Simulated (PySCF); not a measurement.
Species: CH3AsCuNS (singlet state).
Bonds: Cu1–As2, Cu1–N6, N6–C7, C7–S8. Hydrogens: H3, H4, H5 on As2.

Method: PySCF 2.14.0, PBE0-D3(BJ)/def2-SVP geometry optimisation, gas phase; density fitting, grid level 1; the optimiser is geomeTRIC in internal coordinates, started from a GFN2-xTB structure with every atom displaced at random (about 0.03 Å).

Step 0: E = -118854.3063 eV
```
atom  x, y, z in Å  |  force x, y, z in eV/Å
Cu1     0.0525   -0.0892   -0.2811   -0.150   0.143   0.257
As2    -0.0294   -0.0411    2.0070    0.445   0.868   0.216
H3     -1.3078    0.1054    2.7930   -0.062   0.120  -0.107
H4      0.8306    0.9851    2.7978   -0.527  -0.350  -0.509
H5      0.4800   -1.1873    2.7837    0.236  -0.720   0.243
N6     -0.0076    0.0311   -2.0848    0.064  -0.162   1.535
C7      0.0438    0.0307   -3.2584   -0.068   0.143  -0.853
S8      0.0761    0.0797   -4.8410    0.062  -0.043  -0.781
```

Problem. Estimate the geometry and energy of step 1. (The exact step hangs on the optimiser's Hessian estimate; all steps are aligned on step 0, rigid shifts and turns removed.)

Solution. E = -118854.3785 eV, largest force 0.318 eV/Å
```
atom  x, y, z in Å  |  force x, y, z in eV/Å
Cu1     0.0461   -0.0685   -0.2591   -0.115   0.091   0.103
As2    -0.0064   -0.0472    2.0192    0.069  -0.297   0.092
H3     -1.2979    0.1393    2.7756   -0.047  -0.015  -0.077
H4      0.7853    0.9913    2.7576    0.115   0.148   0.038
H5      0.5011   -1.2493    2.7975   -0.071   0.123  -0.126
N6     -0.0123    0.0444   -2.0671    0.089  -0.099  -0.074
C7      0.0376    0.0415   -3.2549   -0.059   0.075   0.080
S8      0.0847    0.0629   -4.8526    0.019  -0.026  -0.035
```

The energy changes by -0.0722 eV. The first-order estimate −F·Δx gives -0.1515 eV and the mean of the old and new forces, exact on a quadratic surface, -0.0720 eV. The step makes an angle of 57° with the force vector and moves no atom by more than 0.067 Å.

The cost below is that of the whole optimisation. Time: 60 s; peak memory 0.51 GiB. Hardware: Arm Neoverse V2, one thread, on a shared host.
